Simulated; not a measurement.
The gradient vanishes at this geometry of [H7O7Si2]+.

```xyz
16

O      1.3954     2.1733    -1.1620
Si     0.3379     0.9234    -1.1712
O      1.3990    -0.4483    -1.0804
O     -0.7379     0.8069    -2.3931
O     -0.5231     0.7184     0.2358
Si    -0.8253    -0.4994     1.3048
O     -2.0465    -1.5265     0.9755
O     -0.8099    -0.0353     2.8636
O      0.5683    -1.5359     0.9135
H      1.1025     3.0785    -1.3717
H      2.3401    -0.3115    -1.3109
H     -0.4741     0.9855    -3.3134
H     -2.9060    -1.4272     1.4243
H     -0.3463     0.7722     3.1493
H      0.4380    -2.5066     0.9612
H      1.0878    -1.1675    -0.0254
```
Charge +1, spin multiplicity 1.

Task: Is this stationary point a minimum or a saddle point for PBE/def2-SVP, restricted as run? Give the evidence from the Hessian.

Result: Minimum. Harmonic wavenumbers (cm⁻¹): 46, 54, 163, 179, 200, 207 (the lowest ones). Another start of this set ends 0.51 kcal/mol lower at this level (the same cation with one proton shared equally between two oxygens, O···H 1.21 Å; C2).
